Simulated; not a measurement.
Species: Pu3+. Configuration: [Rn] 5f5. Method: non-relativistic Kohn-Sham, PBE, spin-polarised, spherical densities, point nucleus; open shells are filled with parallel spins first (spin-orbit coupling, left out, can overturn this in heavy ions); relativity is left out, which matters for an element this heavy; computed with a radial shooting solver on a logarithmic mesh with Libxc functionals.

Normalised radial functions P(r) = r R(r), r in bohr:

```
   r/bohr * 5d up, o 6s up, + 5f up (the largest magnitude, 1.27, reaches the edge; | marks zero, & curves that meet)
 0.002326                             &o
 0.003612                             & o
 0.005653                             & o
 0.008778                             & o
  0.01363                             & o
  0.02116                             &*
  0.03312                          o  +  *
  0.05143                         o   |+     *
  0.07986                             |o+        *
    0.124                             |     &*
   0.1941                     *      o|         +
   0.3013               *      o      |       +
   0.4679                        +    |     o *
   0.7265          +                  |       o                  *
    1.128         +    o              |                 *
    1.766           o      +          |   *
    2.741                       o  +  *
    4.257                            o&
```

5d up: eigenvalue -139.90 eV, 2 radial nodes at r = 0.155, 0.416 bohr, <r> = 0.841 bohr, 90 % of the charge inside 1.22 bohr. 6s up: eigenvalue -60.972 eV, 5 radial nodes at r = 0.0204, 0.0753, 0.185, 0.398, 0.854 bohr, <r> = 1.61 bohr, 90 % of the charge inside 2.27 bohr. 5f up: eigenvalue -36.139 eV, 1 radial node at r = 0.410 bohr, <r> = 1.18 bohr, 90 % of the charge inside 1.84 bohr.

Timing: the calculation behind this took 0.31 s of wall time on one thread (processor not recorded).
